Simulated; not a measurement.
Trial structure: Ga(Me)2(NH2) (intended: SMILES [CH3][Ga]([CH3])[NH2]), positions of Ga1 and N10 exchanged.

```xyz
12

Ga     1.4478    -0.4472     1.2355
C     -1.4036    -1.3956    -0.0752
H     -1.0297    -2.3384    -0.4820
H     -2.2028    -1.0363    -0.7270
H     -1.8288    -1.6039     0.9091
C      0.2433     1.7632    -0.8691
H      0.8890     1.6843    -1.7469
H      0.6722     2.5164    -0.2041
H     -0.7362     2.1127    -1.2050
N      0.0965    -0.0305     0.0778
H      2.2789     0.1123     1.3832
H      1.5735    -1.3373     1.7037
```
Charge 0, spin multiplicity 1.

**Question.** Does this structure survive relaxation with PBE0/def2-TZVP, restricted, and what comes out?

**Answer.** After 17 energy evaluations the energy has fallen by 372.2 kcal/mol and it rearranges, SMILES C[N](C)[GaH2]. Against the start: Newly counted as bonds: C2–N10 (2.03 → 1.44 Å), C6–N10 (2.03 → 1.44 Å). The end point (C2v): minimum.

Final geometry:
```xyz
12

Ga     1.2677    -0.3137     1.3716
C     -1.0399    -0.9069    -0.2462
H     -0.9877    -1.2754    -1.2813
H     -2.0147    -0.4106    -0.1304
H     -1.0234    -1.7725     0.4190
C      0.0705     1.1467    -0.8027
H      0.1720     0.8659    -1.8614
H      0.9069     1.8005    -0.5477
H     -0.8559     1.7330    -0.7129
N      0.0485    -0.0121     0.0524
H      2.3763     0.7727     1.5450
H      1.0799    -1.6278     2.1946
```

Another start of this set ends 29.8 kcal/mol lower at this level (the intended structure, SMILES [CH3][Ga]([CH3])[NH2]; C2v). Bonds are judged by distance (1.2 times the sum of covalent radii, 1.32 for bridging hydrogen, 1.5 where pieces are held stiffly; atoms across a flat four-ring of two O, N, S or halogen bridges, and doubly bridged s-block atoms, are not joined).
